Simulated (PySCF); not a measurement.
Isomers of C4H16N2OSi2, one GFN2-xTB conformer each. Single-point energies are computed at PBE0/pcSseg-1 (PySCF, gas phase, no added dispersion term), electronic only.

| SMILES | GFN2-xTB relative energy (kcal/mol) |
| --- | --- |
| CC[SiH2]O[Si@@H](N)N(C)C | 0.0 |
| CN[Si@H](N)O[SiH2]C(C)C | 0.9 |
| CCCO[Si@](N)([SiH3])NC | 45.6 |
| CC(C)O[Si@H](C)[SiH](N)N | 44.0 |
| C[Si@](N)(O)NCCC[SiH3] | 43.8 |
| CN[Si@](N)([SiH3])OC(C)C | 42.1 |
| CN[Si@@H](N)O[Si](C)(C)C | 13.5 |

Conformers: `[CH3:1][CH2:2][SiH2:3][O:4][Si@@H:5]([NH2:6])[N:7]([CH3:8])[CH3:9]` with C1–C2–Si3–O4 -179°, C2–Si3–O4–Si5 -54°, Si3–O4–Si5–N6 123°, O4–Si5–N6–H -65° and 70°, O4–Si5–N7–C8 -170°; `[CH3:1][NH:2][Si@H:3]([NH2:4])[O:5][SiH2:6][CH:7]([CH3:8])[CH3:9]` with C1–N2–Si3–N4 174°, N2–Si3–N4–H -45° and 179°, N2–Si3–O5–Si6 56°, Si3–O5–Si6–C7 -31°, O5–Si6–C7–C8 177°; `[CH3:1][CH2:2][CH2:3][O:4][Si@:5]([NH2:6])([SiH3:7])[NH:8][CH3:9]` with C1–C2–C3–O4 65°, C2–C3–O4–Si5 -135°, C3–O4–Si5–N6 47°, O4–Si5–N6–H 44° and 180°, O4–Si5–N8–C9 170°; `[CH3:1][CH:2]([CH3:3])[O:4][Si@H:5]([CH3:6])[SiH:7]([NH2:8])[NH2:9]` with C1–C2–O4–Si5 -93°, C2–O4–Si5–C6 -56°, O4–Si5–Si7–N8 -142°, Si5–Si7–N8–H 61° and -71°, Si5–Si7–N9–H -58° and 167°; `[CH3:1][Si@:2]([NH2:3])([OH:4])[NH:5][CH2:6][CH2:7][CH2:8][SiH3:9]` with C1–Si2–N3–H -118° and 17°, C1–Si2–O4–H -69°, C1–Si2–N5–C6 162°, Si2–N5–C6–C7 97°, N5–C6–C7–C8 -72°; `[CH3:1][NH:2][Si@:3]([NH2:4])([SiH3:5])[O:6][CH:7]([CH3:8])[CH3:9]` with C1–N2–Si3–N4 77°, N2–Si3–N4–H -71° and 65°, N2–Si3–O6–C7 -169°, Si3–O6–C7–C8 -92°; `[CH3:1][NH:2][Si@@H:3]([NH2:4])[O:5][Si:6]([CH3:7])([CH3:8])[CH3:9]` with C1–N2–Si3–N4 -173°, N2–Si3–N4–H 175° and 41°, N2–Si3–O5–Si6 -74°.

**Question.** What does PBE0/pcSseg-1 give for the same structures?

**Answer.** 
| SMILES | PBE0/pcSseg-1 E (Eh) | PBE0/pcSseg-1 (kcal/mol) | GFN2-xTB (kcal/mol) | point group |
| --- | --- | --- | --- | --- |
| CN[Si@@H](N)O[Si](C)(C)C | -925.24254 | 0.0 | 13.5 | C1 |
| CN[Si@H](N)O[SiH2]C(C)C | -925.20297 | 24.8 | 0.9 | C1 |
| CC[SiH2]O[Si@@H](N)N(C)C | -925.19444 | 30.2 | 0.0 | C1 |
| C[Si@](N)(O)NCCC[SiH3] | -925.17125 | 44.7 | 43.8 | C1 |
| CC(C)O[Si@H](C)[SiH](N)N | -925.15591 | 54.4 | 44.0 | C1 |
| CN[Si@](N)([SiH3])OC(C)C | -925.14413 | 61.8 | 42.1 | C1 |
| CCCO[Si@](N)([SiH3])NC | -925.13969 | 64.5 | 45.6 | C1 |

GFN2-xTB puts CC[SiH2]O[Si@@H](N)N(C)C lowest instead; measured from each level's own lowest isomer, the values differ by up to 30.2 kcal/mol (CC[SiH2]O[Si@@H](N)N(C)C: 0.0 against 30.2). As drawn, the lowest has an Si–C bond, which the highest lacks; the highest has an Si–Si bond, which the lowest lacks.

**Question.** Which frontier levels, dipoles and rotational constants go with these structures?

**Answer.** 
```json
{"SMILES": "CN[Si@@H](N)O[Si](C)(C)C", "HOMO (eV, PBE0/pcSseg-1)": "-6.67", "LUMO (eV)": "1.08", "dipole (D)": "1.12", "A, B, C (MHz)": "1495, 754.5, 626.0"}
{"SMILES": "CN[Si@H](N)O[SiH2]C(C)C", "HOMO (eV, PBE0/pcSseg-1)": "-6.78", "LUMO (eV)": "0.96", "dipole (D)": "1.46", "A, B, C (MHz)": "1618, 692.3, 631.8"}
{"SMILES": "CC[SiH2]O[Si@@H](N)N(C)C", "HOMO (eV, PBE0/pcSseg-1)": "-6.21", "LUMO (eV)": "0.85", "dipole (D)": "0.76", "A, B, C (MHz)": "2465, 509.2, 443.1"}
{"SMILES": "C[Si@](N)(O)NCCC[SiH3]", "HOMO (eV, PBE0/pcSseg-1)": "-6.49", "LUMO (eV)": "0.91", "dipole (D)": "1.73", "A, B, C (MHz)": "1942, 530.7, 484.8"}
{"SMILES": "CC(C)O[Si@H](C)[SiH](N)N", "HOMO (eV, PBE0/pcSseg-1)": "-6.61", "LUMO (eV)": "0.20", "dipole (D)": "1.20", "A, B, C (MHz)": "1854, 552.4, 531.2"}
{"SMILES": "CN[Si@](N)([SiH3])OC(C)C", "HOMO (eV, PBE0/pcSseg-1)": "-6.48", "LUMO (eV)": "0.31", "dipole (D)": "1.16", "A, B, C (MHz)": "1456, 768.1, 624.3"}
{"SMILES": "CCCO[Si@](N)([SiH3])NC", "HOMO (eV, PBE0/pcSseg-1)": "-6.52", "LUMO (eV)": "0.30", "dipole (D)": "1.27", "A, B, C (MHz)": "1539, 697.2, 581.7"}
```

Time and hardware: 7 timed runs behind this (PBE0/pcSseg-1 NMR shielding; inputs of 25 atoms) needed 73 s to 3.5 min of wall time each (median 82 s), on one thread of Arm Neoverse V1 or Intel Xeon at 2.5 GHz (where recorded). Some hosts were shared, so the times are rough.
